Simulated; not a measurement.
The iron ion Fe5+, 21 electrons, occupied as [Ar] 3d3. Method: scalar-relativistic Kohn-Sham, PBE, spin-polarised, spherical densities, point nucleus; open shells are filled with parallel spins first; computed with a radial shooting solver on a logarithmic mesh with Libxc functionals.

Normalised radial functions P(r) = r R(r), r in bohr:

```
   r/bohr * 2p up, o 2p down, + 3d down (the largest magnitude, 2, reaches the edge; | marks zero, & curves that meet)
 0.003914 &
 0.004413 &
 0.004936 &
 0.005566 &
 0.006275 +&
 0.007019 +&
 0.007914 +&
 0.008923 +&
 0.009981 +&
  0.01125 + &
  0.01269 + &
  0.01419 +  &
    0.016 +  &
  0.01804 +   &
  0.02018 +    &
  0.02275 +     &
  0.02565 +      &
  0.02869 +       &
  0.03235 +         &
  0.03648 +           &
   0.0408 +              &
    0.046 +                &
  0.05186 +                    &
  0.05801 |+                      &
  0.06541 |+                          &
  0.07375 |+                              &
  0.08249 |+                                  &
    0.093 | +                                     &
   0.1049 |  +                                        &
   0.1173 |  +                                            &
   0.1322 |   +                                              &
   0.1491 |    +                                               &
   0.1668 |      +                                               &
    0.188 |       +                                              &
    0.212 |         +                                           &
   0.2371 |           +                                      &
   0.2674 |              +                               &
   0.3015 |                +                        &
   0.3372 |                   +               &
   0.3802 |                     +       &
   0.4286 |                      & +
   0.4794 |                o*       +
   0.5406 |           &               +
   0.6095 |       &                    +
   0.6817 |    &                       +
   0.7686 |  &                         +
   0.8667 |o*                        +
   0.9694 |&                       +
    1.093 &                     +
    1.232 &                  +
    1.378 &               +
    1.554 &            +
    1.752 &        +
     1.96 &      +
     2.21 &   +
    2.491 &  +
    2.787 & +
    3.142 &+
```

2p up: eigenvalue -787.21 eV, 0 radial nodes, <r> = 0.236 bohr, 90 % of the charge inside 0.386 bohr. 2p down: eigenvalue -785.69 eV, 0 radial nodes, <r> = 0.235 bohr, 90 % of the charge inside 0.385 bohr. 3d down (empty): eigenvalue -83.396 eV, 0 radial nodes, <r> = 0.875 bohr, 90 % of the charge inside 1.42 bohr.

Timing: the calculation behind this took 0.13 s (wall time) on one thread (processor not recorded).
